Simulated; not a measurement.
The numbers below are computed, except where a source is named.
F2+, configuration 1s1.5 2s2 2p3.5 (fractional occupations, a model configuration). Code: a radial shooting solver on a logarithmic mesh with Libxc functionals. Model: non-relativistic Kohn-Sham, LDA (Slater exchange, Perdew-Wang correlation), spin-polarised, spherical densities, point nucleus; open shells are filled with parallel spins first.

Normalised radial functions P(r) = r R(r), r in bohr:

```
   r/bohr * 1s up, o 2s up (the largest magnitude, 2.16, reaches the edge; | marks zero, & curves that meet)
 0.007543                             |o   *
  0.00837                             |o   *
 0.009213                             |o    *
  0.01022                             | o   *
  0.01134                             | o    *
  0.01249                             | o    *
  0.01385                             | o     *
  0.01537                             | o      *
  0.01692                             |  o      *
  0.01878                             |  o      *
  0.02083                             |  o       *
  0.02293                             |  o        *
  0.02545                             |  o         *
  0.02824                             |   o         *
  0.03108                             |   o          *
  0.03449                             |   o            *
  0.03827                             |    o            *
  0.04212                             |    o             *
  0.04674                             |    o              *
  0.05186                             |    o               *
  0.05709                             |     o               *
  0.06335                             |     o                *
  0.07029                             |     o                  *
  0.07737                             |     o                  *
  0.08585                             |     o                   *
  0.09526                             |     o                    *
   0.1049                             |     o                    *
   0.1164                             |     o                    *
   0.1291                             |     o                    *
   0.1421                             |    o                    *
   0.1577                             |   o                    *
    0.175                             |   o                   *
   0.1926                             |  o                   *
   0.2137                             |o                   *
   0.2371                             o                  *
    0.261                            o|                *
   0.2896                          o  |              *
   0.3214                        o    |            *
   0.3538                       o     |          *
   0.3925                     o       |        *
   0.4356                   o         |      *
   0.4794                  o          |    *
    0.532                 o           |   *
   0.5903                o            | *
   0.6498               o             | *
    0.721               o             |*
      0.8               o             |*
   0.8806                o            *
   0.9771                 o           *
    1.084                  o          *
    1.193                    o        *
    1.324                     o       *
    1.469                       o     *
    1.617                        o    *
    1.795                         o   *
    1.991                          o  *
    2.192                           o *
    2.432                            o*
    2.699                            o*
    2.971                             &
    3.297                             &
```

1s up: eigenvalue -748.12 eV, 0 radial nodes, <r> = 0.174 bohr, 90 % of the charge inside 0.311 bohr. 2s up: eigenvalue -72.694 eV, 1 radial node at r = 0.238 bohr, <r> = 0.887 bohr, 90 % of the charge inside 1.40 bohr.

Time and hardware: the run behind this took 0.06 s (wall time) on one thread (processor not recorded).
